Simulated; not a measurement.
All-electron atom: the scandium ion Sc2+ in [Ar] 3d1.

Method: scalar-relativistic Kohn-Sham, r2SCAN, spin-unpolarised, spherical densities, finite nucleus; meta-GGA in the generalised Kohn-Sham scheme; Fermi nuclear charge, rms radius 3.5459 fm; computed with a radial shooting solver on a logarithmic mesh with Libxc functionals.

Energy parts (Ry):
total: -1527.05361
kinetic: 1538.76006
electron-nucleus: -3605.76640
Hartree: 617.45937
exchange-correlation: -77.50664

Orbitals (lengths in bohr, moments of r in powers of bohr; <r^-3> diverges for s and p1/2; r(max) is where P^2 peaks):
orbital	occ.	eigenvalue (Ry)	<1/r>	<r^-3>	r(max)
1s	2	-325.7414	20.77	-	0.04781
2s	2	-36.50762	4.315	-	0.2831
2p	6	-30.00527	4.203	224.0	0.2324
3s	2	-5.31043	1.299	-	0.9265
3p	6	-3.66233	1.171	24.43	0.9693
3d	1	-1.27184	0.8446	1.633	1.080
4s	0	-1.08545	0.4169	-	2.800
4p	0	-0.79182	0.3435	2.381	3.316

The highest occupied level is 3d at -17.304 eV. The electron density at the nucleus is 7285 e/bohr^3 (large components only). The density falls to 0.001 e/bohr^3 at r = 3.09 bohr. Summed over all electrons, <r^2> = 16.27 bohr^2, which gives a Langevin (diamagnetic) susceptibility term of -12.9 x 10^-6 cm^3/mol. For comparison, the ionisation energy in NIST's Atomic Spectra Database is 24.757 eV (measured). In exact Kohn-Sham theory the highest level is minus the ionisation energy, but local and semilocal functionals leave it too shallow, through self-interaction and a potential that decays too fast; potentials with the right tail come closer.

Beside tabulated values, note that spin-unpolarised runs miss the spin-polarisation part of the exchange energy of open shells.

Cost: the calculation behind this took 0.1 s of wall time on one thread (processor not recorded).
